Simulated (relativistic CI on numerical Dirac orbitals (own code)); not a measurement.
Rn⁵⁹⁺: q coefficients and field-shift factors

Calculated at this level of theory: Dirac-Coulomb-Breit CI, KLI orbitals optimised for each configuration, derivatives by finite differences, unscaled Slater integrals, QED left out (own radial code, finite nucleus).

Configuration list (outside the closed core [Ne]): 3s2.3p6.3d9, 3s2.3p5.3d10, 3s.3p6.3d10, 3s2.3p6.3d8.4s, 3s2.3p6.3d8.4p, 3s2.3p4.3d10.4s, 3s2.3p6.3d8.4d, 3s2.3p4.3d10.4p. Levels of other configurations are missing.

With x = (α/α₀)² − 1 an excitation energy changes as ω = ω₀ + qx; K = 2q/ω₀ is the relative enhancement. Terms are leading LS components, so labels can repeat. The field-shift factor is F = δν/δ⟨r²⟩ for the transition from the lowest level.

Lowest level 3s2.3p6.3d9 2D_5/2.

| Level | ω₀ (cm⁻¹) | q (cm⁻¹) | F (GHz/fm²) |
| --- | --- | --- | --- |
| 3s2.3p6.3d9 2D_3/2 | 1108004 | 1.133e+06 | 56.4 |
| 3s2.3p5.3d10 2P°_3/2 | 4927228 | 1.376e+06 | 129 |
| 3s2.3p5.3d10 2P°_1/2 | 10231541 | 8.458e+06 | -2000 |
| 3s.3p6.3d10 2S_1/2 | 12763384 | 9.119e+06 | -23200 |
| 3s2.3p6.3d8.4s 4F_9/2 | 18941587 | -3.608e+06 | 8670 |
| 3s2.3p6.3d8.4s 2F_7/2 | 18972460 | -3.601e+06 | 8660 |
| 3s2.3p6.3d8.4s 2D_5/2 | 19039753 | -3.6e+06 | 8670 |
| 3s2.3p6.3d8.4s 2D_3/2 | 19055491 | -3.595e+06 | 8660 |
| 3s2.3p6.3d8.4s 2S_1/2 | 19247506 | -3.574e+06 | 8670 |
| 3s2.3p6.3d8.4p 4D°_7/2 | 19979426 | -3.352e+06 | 1180 |
| 3s2.3p6.3d8.4p 2G°_9/2 | 19990819 | -3.355e+06 | 1180 |
| 3s2.3p6.3d8.4s 4F_7/2 | 20042633 | -2.463e+06 | 8730 |
| 3s2.3p6.3d8.4s 4F_5/2 | 20051537 | -2.459e+06 | 8720 |

At this charge energies of transitions that change n are usually good to better than 1 %, and those within a shell (Δn = 0) to a few per cent.

Which transition from the lowest level has the largest |K|?

3s2.3p6.3d9 2D_3/2 at 1108004 cm⁻¹, K = 2.05.
